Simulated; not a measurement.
Reactions of BrH$_{5}$SSi$_{2}$ (`[SiH3][SiH](S)Br`).

Computed with an electronic-structure code on PBE0-D4/def2-TZVP structures; ΔE is electronic, products minus reactants. CBS: MP2 limit from def2 TZ/QZ plus the TZ coupled-cluster correction, frozen cores. This one scheme is used for every species, atoms too. For atomizations the MP2-based limit and the directly extrapolated one differ by several kJ/mol either way, and by 10 to 25 for some Ge, Se and Sn compounds, so smaller differences from it don't rank the levels. Double bonds are as drawn, so ΔE can hold a change between cis and trans. Functionals use def2-TZVPP. Open shells (•) are unrestricted, without spin–orbit coupling. Spin–orbit coupling would lower the free atoms: a little for S, Si; clearly for Br. Bonds to Br are less sure, by a few kJ/mol each and by 10 to 20 or more in all where they break to atoms, as the def2 sets lack core-valence functions. Scalar relativity is left out up to krypton. One conformer a species, not always the lowest.

| reaction | PBE-D4 (kJ/mol) | B2PLYP (kJ/mol) | CCSD(T)/CBS(def2) (kJ/mol) |
| --- | --- | --- | --- |
| `[SiH3][SiH](S)Br` → Br• + 5 H• + S• + 2 Si• | 2588 | 2541 | 2611 |
| `[SiH3][SiH](S)Br` + `CCN[SiH2]Cl` → `C[SiH](S)Br` + `[SiH3]CN[SiH2]Cl` | -15 | -28 | -26 |
| `[SiH3][SiH](S)Br` → `[SH]`• + `[SiH3][SiH]Br`• | 365 | 353 | 376 |
| `[SiH3][SiH](S)Br` + H₂O → `O[SiH]([SiH3])S` + HBr | 12 | 1 | 11 |
| `[SiH3][SiH](S)Br` + HCl → `[SiH3][SiH](Cl)Br` + H₂S | -29 | -36 | -34 |
| `[SiH3][SiH](S)Br` → `S[Si]Br` + SiH₄ | 129 | 116 | 132 |
| `[SiH3][SiH](S)Br` + H₂ → `[SiH3][SiH2]Br` + H₂S | 49 | 36 | 43 |
| `[SiH3][SiH](S)Br` + `C[O][Al]([CH3])[Cl]` → `[CH3][Al]([Cl])[O][SiH3]` + `C[SiH](S)Br` | -184 | -215 | -216 |
| `[SiH3][SiH](S)Br` + `N[Si](N)(O)F` → `F[SiH]([SiH3])S` + `N[Si](N)(O)Br` | 13 | 17 | 19 |
| `[SiH3][SiH](S)Br` + `C/N=C(/C)Cl` → `C/C(Cl)=N\[SiH3]` + `C[SiH](S)Br` | -78 | -101 | -99 |

Largest T1 diagnostic: 0.013, for `F[SiH]([SiH3])S`.

Wall times of runs on species here (2 to 13 atoms): PBE-D4/def2-TZVPP single point (23 runs), 0.1 to 4.1 s each; PBE0-D4/def2-TZVPP single point (23 runs), 0.05 to 6 s each; PBE0-D4/def2-TZVP relaxation (23 runs), 0.15 s to 3 min each; CCSD(T)/def2-TZVPP single point (23 runs), 0.1 s to 5.9 min each; PBE0-D4/def2-TZVP vibrational analysis (22 runs), 0.15 s to 4.3 min each. They ran on 2 to 4 threads of various AMD EPYC, Arm Neoverse and Intel Xeon processors (where recorded). Some hosts were shared, so the times are rough. The program was a development build.
